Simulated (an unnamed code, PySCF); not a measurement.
Input for the unnamed code:
Unnamed-code input:
```yaml
crystal:
  periodic: [false, false, false]
  atoms:
    - {symbol: C, position_ang: [2.55212028, -0.07843849, -0.01544216]}
    - {symbol: C, position_ang: [1.05655245, -0.00288077, -0.34797966]}
    - {symbol: B, position_ang: [0.04156866, -0.02548473, 0.83927387]}
    - {symbol: C, position_ang: [-1.51732436, 0.02806243, 0.73690154]}
    - {symbol: C, position_ang: [-2.10609985, 0.06146758, -0.68549591]}
    - {symbol: H, position_ang: [2.84591760, 0.75773816, 0.61521392]}
    - {symbol: H, position_ang: [2.77845154, -0.99977036, 0.51670143]}
    - {symbol: H, position_ang: [3.15644481, -0.05098582, -0.92124247]}
    - {symbol: H, position_ang: [0.88251678, 0.91104010, -0.92989826]}
    - {symbol: H, position_ang: [0.81602139, -0.83073037, -1.02679224]}
    - {symbol: H, position_ang: [-1.88561090, 0.90774568, 1.27658887]}
    - {symbol: H, position_ang: [-1.95683364, -0.82525043, 1.26495210]}
    - {symbol: H, position_ang: [-1.81592791, -0.82862133, -1.23934096]}
    - {symbol: H, position_ang: [-1.74642232, 0.93309464, -1.22769903]}
    - {symbol: H, position_ang: [-3.19389164, 0.10389871, -0.65275541]}
basis:
  gaussian:
    orbitals: STO-3G
magnetization: {spin_polarized: true, initial_magnetization: 1}
correlation: {method: ccsd_t, electrons: outside_noble_gas}
accuracy: high
```

Task: Give the equivalent PySCF input.

Result: Several could match; the one computed here: 
```python
from pyscf import gto, scf, cc

mol = gto.Mole()
mol.atom = '''
    C     2.55212028   -0.07843849   -0.01544216
    C     1.05655245   -0.00288077   -0.34797966
    B     0.04156866   -0.02548473    0.83927387
    C    -1.51732436    0.02806243    0.73690154
    C    -2.10609985    0.06146758   -0.68549591
    H     2.84591760    0.75773816    0.61521392
    H     2.77845154   -0.99977036    0.51670143
    H     3.15644481   -0.05098582   -0.92124247
    H     0.88251678    0.91104010   -0.92989826
    H     0.81602139   -0.83073037   -1.02679224
    H    -1.88561090    0.90774568    1.27658887
    H    -1.95683364   -0.82525043    1.26495210
    H    -1.81592791   -0.82862133   -1.23934096
    H    -1.74642232    0.93309464   -1.22769903
    H    -3.19389164    0.10389871   -0.65275541
'''
mol.basis = 'sto-3g'
mol.spin = 1
mol.verbose = 4
mol.build()

mf = scf.UHF(mol)
mf.kernel()

mycc = cc.CCSD(mf, frozen=5)
mycc.kernel()
et = mycc.ccsd_t()
print('E(CCSD(T)) = %.10f' % (mycc.e_tot + et))
```

Both were run: the unnamed code gave -180.064270 Eh and PySCF -180.064270 Eh, 0.000 mEh apart.
